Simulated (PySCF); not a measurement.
**`C[BH2-]C#N`: 4 charge schemes on one density**

Species: C2H5BN (charge -1).
Cartesian coordinates in Å at the PBE0-D3(BJ)/def2-SVP level; atoms count from 1:
```
atom  x, y, z in Å
C1    -1.094   -0.338    0.059
B2     0.279    0.538   -0.125
C3     1.548   -0.247    0.444
N4     2.468   -0.827    0.863
H5    -1.313   -0.571    1.119
H6    -1.058   -1.305   -0.475
H7    -1.970    0.212   -0.334
H8     0.210    1.620    0.486
H9     0.502    0.783   -1.324
```

Density: PBE0/pcSseg-1 (PySCF); schemes: Mulliken, IAO, Hirshfeld and ESP-fitted. Geometry: PBE0-D3(BJ)/def2-SVP; no solvent, vibrations or thermal averaging. The pcSseg-1 basis has no diffuse functions, a weakness for an anion.

Problem. Atoms with like bonding are taken together and averaged. Which atoms carry the highest charge in the Mulliken, IAO, Hirshfeld and ESP-fitted schemes?

Solution. The schemes don't all agree: Mulliken B2 (+0.068); IAO H5/H6/H7 (+0.099); Hirshfeld H5/H6/H7 (-0.003); ESP-fitted B2 (+0.302).

Problem. At which atom do the 4 schemes differ most?

Solution. At B2: from -0.358 (IAO) to +0.302 e (ESP-fitted), 0.660 e apart.

Problem. Give the atomic charges in each scheme.

Solution. In e; atoms taken as equivalent share a row and are averaged (×n: the atom named and its like, n in all):

```json
{"atom": "C1", "environment": "sp3 carbon bound to boron", "Mulliken": "-0.485", "IAO": "-0.511", "Hirshfeld": "-0.216", "ESP-fitted": "-0.234"}
{"atom": "B2", "environment": "four-coordinate boron", "Mulliken": "+0.068", "IAO": "-0.358", "Hirshfeld": "-0.105", "ESP-fitted": "+0.302"}
{"atom": "C3", "environment": "cyano carbon", "Mulliken": "-0.088", "IAO": "+0.076", "Hirshfeld": "-0.029", "ESP-fitted": "+0.188"}
{"atom": "N4", "environment": "cyano nitrogen", "Mulliken": "-0.400", "IAO": "-0.404", "Hirshfeld": "-0.375", "ESP-fitted": "-0.622"}
{"atom": "H5/H6/H7", "environment": "methyl hydrogen", "Mulliken": "+0.059", "IAO": "+0.099", "Hirshfeld": "-0.003", "ESP-fitted": "-0.014"}
{"atom": "H8/H9", "environment": "B–H hydrogen", "Mulliken": "-0.135", "IAO": "-0.049", "Hirshfeld": "-0.133", "ESP-fitted": "-0.296"}
```

Mean size of the charges over all atoms: ESP-fitted 0.220 e, IAO 0.194 e, Mulliken 0.165 e, Hirshfeld 0.111 e. Each set sums to the total charge, -1, to within 0.001 e. The Mulliken scheme gives each basis function's population to the atom it is centred on and halves the overlap population of two atoms between them.

Problem. How many electrons does the ESP-fitted scheme count on C1?

Solution. Z − q = 6 − (-0.234) = 6.234.

Problem. How closely do the schemes follow one another over all atoms?

Solution. Correlation coefficient and root-mean-square difference: Mulliken with Hirshfeld 0.85, 0.114 e; IAO with Hirshfeld 0.81, 0.152 e; Hirshfeld with ESP-fitted 0.77, 0.191 e; Mulliken with IAO 0.73, 0.159 e; Mulliken with ESP-fitted 0.71, 0.186 e; IAO with ESP-fitted 0.35, 0.285 e.

These values come from a run that also computed NMR shieldings. Hardware: one thread, Arm Neoverse V2, no GPU (shared host). Cost: 4.0 s wall.
